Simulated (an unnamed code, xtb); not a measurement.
One start, two levels: [SiBr2]+ (intended: bonds Si1–Br2, Si1–Br3), all coordinates scaled by 0.88.

```xyz
3

Si     0.2634     0.5583     0.5877
Br     1.0306     0.1216    -1.1954
Br    -1.2940    -0.6798     0.6078
```
Charge +1, spin multiplicity 2.

With GFN2-xTB (xtb) the first stationary point (minimum) lies 1.42 eV below the start; the intended bonds are there; point group C2v.

### Question
What does PBE0/def2-TZVP, unrestricted (unnamed code) give from the same start?

### Answer
The same connectivity: the first stationary point (minimum) lies 1.04 eV below the start; the intended bonds are there; point group C2v.
Distances (Å): Si1–Br2 2.128, Si1–Br3 2.128; angles (°): Br2–Si1–Br3 123.3. GFN2-xTB: This xTB method has no spin polarisation; the multiplicity only sets the occupations.
PBE0: <S²> = 0.76. Bonds are judged by distance (1.2 times the sum of covalent radii, 1.32 for bridging hydrogen, 1.5 where pieces are held stiffly; atoms across a flat four-ring of two O, N, S or halogen bridges, and doubly bridged s-block atoms, are not joined).
